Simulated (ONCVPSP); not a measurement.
# Debugging a pseudopotential input (protactinium, ONCVPSP 4.0.1)

Command:

```bash
oncvpspr.x < Pa.dat > Pa.out
```

Input:

```
# ATOM AND REFERENCE CONFIGURATION
# atsym  z   nc   nv     iexc    psfile
  Pa 91.00   13    5  -116133      upf
#
#   n    l    f
    1    0    2.00
    2    0    2.00
    2    1    6.00
    3    0    2.00
    3    1    6.00
    3    2   10.00
    4    0    2.00
    4    1    6.00
    4    2   10.00
    4    3   14.00
    5    0    2.00
    5    1    6.00
    5    2   10.00
    5    3    2.00
    6    0    2.00
    6    1    6.00
    6    2    1.00
    7    0    1.00
#
# PSEUDOPOTENTIAL AND OPTIMIZATION
# lmax
    3
#
#   l,   rc,      ep,       ncon, nbas, qcut
    0    2.65    0.00    4    8    5.60
    1    2.20    0.00    4    7    3.50
    2    4.00    0.00    5   10    3.10
    3    2.10    0.00    3    8   18.00
#
# LOCAL POTENTIAL
# lloc, lpopt,  rc(5),   dvloc0
    4    5    1.50    6.00
#
# VANDERBILT-KLEINMAN-BYLANDER PROJECTORs
# l, nproj, debl
    0    3    2.00
    1    2    1.30
    2    2    1.70
    3    1    0.40
#
# MODEL CORE CHARGE
# icmod, fcfact, rcfact
    3    4.00    1.45
#
# LOG DERIVATIVE ANALYSIS
# epsh1, epsh2, depsh
   -3.00    5.00    0.02
#
# OUTPUT GRID
# rlmax, drl
    6.00    0.01
#
# TEST CONFIGURATIONS
# ncnf
    4
# nvcnf
#   n    l    f
    5
    5    3    2.00
    6    0    2.00
    6    1    6.00
    6    2    1.00
    7    0    2.00
#
    5
    5    3    2.00
    6    0    2.00
    6    1    6.00
    6    2    1.00
    7    0    0.00
#
    5
    5    3    2.00
    6    0    2.00
    6    1    6.00
    6    2    0.00
    7    0    0.00
#
    5
    5    3    3.00
    6    0    2.00
    6    1    6.00
    6    2    0.00
    7    0    1.00
#
```

Output (end):

```
         0.00010     0.00272       20.77
         0.00001     0.00027       28.65

   Wellstate for l =  2  n =  9 kap=  2
     eigenvalue =   1.3995

Calculating optimized projector #   1

 for l=   2

    Fraction of norm inside rc  0.839001
    Optimizing pswf for qcut=   3.10 a_B^-1,  ecut=   4.80 Ha
    Residual kinetic energy error=  9.07D-05 Ha

    Energy error per electron        Cutoff
         Ha          eV             Ha
         0.01000     0.27211        3.01
         0.00100     0.02721        3.87
         0.00010     0.00272        5.31
         0.00001     0.00027       18.20

Calculating optimized projector #   2

 for l=   2

    Fraction of norm inside rc  0.239924
    Optimizing pswf for qcut=   3.10 a_B^-1,  ecut=   4.80 Ha
    Residual kinetic energy error=  3.01D-03 Ha

    Energy error per electron        Cutoff
         Ha          eV             Ha
         0.01000     0.27211        4.14
         0.00100     0.02721        6.43
         0.00010     0.00272       24.85
         0.00001     0.00027       29.12

Calculating optimized projector #   1

 for l=   3

    Fraction of norm inside rc  0.787936
    Optimizing pswf for qcut=  18.00 a_B^-1,  ecut= 162.00 Ha
    Residual kinetic energy error=  1.22D-10 Ha
 ERROR pspot:  first pseudo wave function has node,          program will stop
 ERROR pspot: try changing psp parameters for this l
```

Q: This input was made by a single change from one that runs to its end. What was changed?

A: The change: qcut of l = 3 set to 18.00. The program stops during the generation: "ERROR pspot: first pseudo wave function has node, program will stop".

Cost: of two timed runs behind this (1 unconverged or failed), the shorter lasted 3.2 s of wall time and the longer 10 s, on one thread (processor not recorded).
